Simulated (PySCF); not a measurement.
Structure and vertical S1–T1 gap

Computed, not measured: TDA CAM-B3LYP/aug-cc-pVDZ excited states, vertical, gas phase (PySCF). Geometry: PBE0-D3(BJ)/def2-SVP.

Each molecule in one low-energy conformer.

**Question.** How does the vertical S1–T1 gap change along this series?
- N#CC1=C[C@H]2C=C[C@@H]1C=C2 (H replaced by CN)
- C#CC1=C[C@H]2C=C[C@@H]1C=C2 (H replaced by ethynyl)
- COC1=C[C@H]2C=C[C@@H]1C=C2 (H replaced by OCH3)
- CSC1=C[C@H]2C=C[C@@H]1C=C2 (H replaced by SCH3)

**Answer.** 
```tsv
molecule	S1 (eV)	S1 from	f(S1)	T1 (eV)	T1 from	S1 − T1 (eV)	S0–T1 spin-orbit coupling (cm⁻¹)	S1–T1 spin-orbit coupling (cm⁻¹)
N#CC1=C[C@H]2C=C[C@@H]1C=C2	4.68	HOMO→LUMO	0.026	3.07	HOMO→LUMO	1.61	1.45	0.01
C#CC1=C[C@H]2C=C[C@@H]1C=C2	4.67	HOMO→LUMO	0.072	2.93	HOMO→LUMO	1.74	1.22	0.03
COC1=C[C@H]2C=C[C@@H]1C=C2	4.75	HOMO→LUMO+3	0.002	3.45	HOMO→LUMO+3	1.30	1.38	0.01
CSC1=C[C@H]2C=C[C@@H]1C=C2	4.70	HOMO→LUMO+4	0.002	3.37	HOMO→LUMO+5 / HOMO→LUMO+3	1.33	0.76	11.76
```
The vertical S1–T1 gap is lowest for COC1=C[C@H]2C=C[C@@H]1C=C2 and highest for C#CC1=C[C@H]2C=C[C@@H]1C=C2.

Timing: 4 timed runs behind this (inputs of 17 to 20 atoms) took 1.7 to 2 min of wall time each, on one thread of Arm Neoverse V2. The hosts were shared, so the times are rough.
